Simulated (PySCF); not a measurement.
Screening by computed properties: pick the candidate that meets the target.

Each SMILES stands for a single optimised conformer of the isolated species (atoms past krypton carry core potentials, spin–orbit coupling is left out); the electronic structure was computed with PySCF and density fitting.

The conformers computed, where there is a choice (atom-mapped SMILES and torsion angles):
- `[O:1]=[C:2]([OH:3])[CH2:4][C:5]([F:6])([F:7])[F:8]`: O1–C2–C4–C5 122°, C2–C4–C5–F6 -170°, H–O3–C2–O1 -2°
- `[CH2:1]=[C:2]([CH3:3])[C:4]([SiH3:5])([SiH3:6])[SiH3:7]`: C1–C2–C4–Si5 -151°
- `[CH3:1][O:2][CH2:3][c+:4]1[s:5][cH:6][cH:7][s:8]1`: C1–O2–C3–C4 -178°, O2–C3–C4–S5 -178°

Question: Wanted: lowest triplet excitation (Tamm–Dancoff) below 4 eV (TDA CAM-B3LYP/def2-SVPD) and lowest singlet excitation below 6 eV (TDDFT CAM-B3LYP/def2-SVPD), at PBE0-D3(BJ)/def2-SVP geometries. Which candidate meets both?
A. `C/N=[CH]\[GeH3]`
B. `O=C(O)CC(F)(F)F`
C. `[O+]#[C-]->[Os+]1234([GeH3])(<-[C-]#[O+])<-[cH]5[cH]->1[cH]->2[cH-]->3[cH]->45`
D. `C[B@@H-]([PH3+])Br`

Answer: A. Computed values:
```csv
species,lowest triplet excitation (Tamm–Dancoff),lowest singlet excitation
C/N=[CH]\[GeH3],3.47 eV,4.22 eV
[O+]#[C-]->[Os+]1234([GeH3])(<-[C-]#[O+])<-[cH]5[cH]->1[cH]->2[cH-]->3[cH]->45,4.29 eV,4.52 eV
O=C(O)CC(F)(F)F,5.31 eV,5.83 eV
C[B@@H-]([PH3+])Br,5.97 eV,6.34 eV
```

Question: Wanted: electronic spatial extent ⟨r²⟩ about the centre of nuclear charge below 1200 bohr² (CAM-B3LYP/def2-SVPD) and smallest rotational constant above 1.7 GHz (PBE0-D3(BJ)/def2-SVP), at PBE0-D3(BJ)/def2-SVP geometries. Which candidate meets both?
A. `O=C(O)CC(F)(F)F`
B. `C#CC(C#N)=C1[Se]C=C[Se]1`
C. `C=C(C)C([SiH3])([SiH3])[SiH3]`
D. `C/N=[CH]\[GeH3]`

Answer: D. Computed values:
```
                      species  electronic spatial extent ⟨r²⟩ about the centre of nuclear charge  smallest rotational constant
              C/N=[CH]\[GeH3]                                                          591 bohr²                     2.058 GHz
              O=C(O)CC(F)(F)F                                                          896 bohr²                     1.286 GHz
C=C(C)C([SiH3])([SiH3])[SiH3]                                                         1453 bohr²                     1.137 GHz
     C#CC(C#N)=C1[Se]C=C[Se]1                                                         2355 bohr²                     0.408 GHz
```

Question: Wanted: static isotropic polarisability between 60 au and 120 au (CAM-B3LYP/def2-SVPD) and HOMO–LUMO gap above 8.8 eV (CAM-B3LYP/def2-SVPD), at PBE0-D3(BJ)/def2-SVP geometries. Which candidate meets both?
A. `O=C(O)CC(F)(F)F`
B. `C/N=[CH]\[GeH3]`
C. `C[B@@H-]([PH3+])Br`
D. `C(=C1[Se]C=C[Se]1)(C#N)C#C`
E. `COC[C+]1SC=CS1`
F. `[O+]#[C-]->[Os+]1234([GeH3])(<-[C-]#[O+])<-[cH]5[cH]->1[cH]->2[cH-]->3[cH]->45`

Answer: C. Computed values:
```csv
species,static isotropic polarisability,HOMO–LUMO gap
O=C(O)CC(F)(F)F,46.4 au,10.85 eV
C/N=[CH]\[GeH3],66.3 au,8.52 eV
C[B@@H-]([PH3+])Br,79.6 au,9.11 eV
COC[C+]1SC=CS1,91.8 au,7.23 eV
C(=C1[Se]C=C[Se]1)(C#N)C#C,143.1 au,6.26 eV
[O+]#[C-]->[Os+]1234([GeH3])(<-[C-]#[O+])<-[cH]5[cH]->1[cH]->2[cH-]->3[cH]->45,147.3 au,8.22 eV
```

Wall times with 11 to 21 atoms in the input: PBE0-D3(BJ)/def2-SVP geometry optimisation (4 runs), 21 s to 4.8 min each; TDDFT CAM-B3LYP/def2-SVPD (7 runs), 27 s to 5 min each. They ran on one thread of Arm Neoverse N1 or Arm Neoverse V1 (where recorded). This isn't a like-for-like benchmark. Some hosts were shared, so the times are rough.
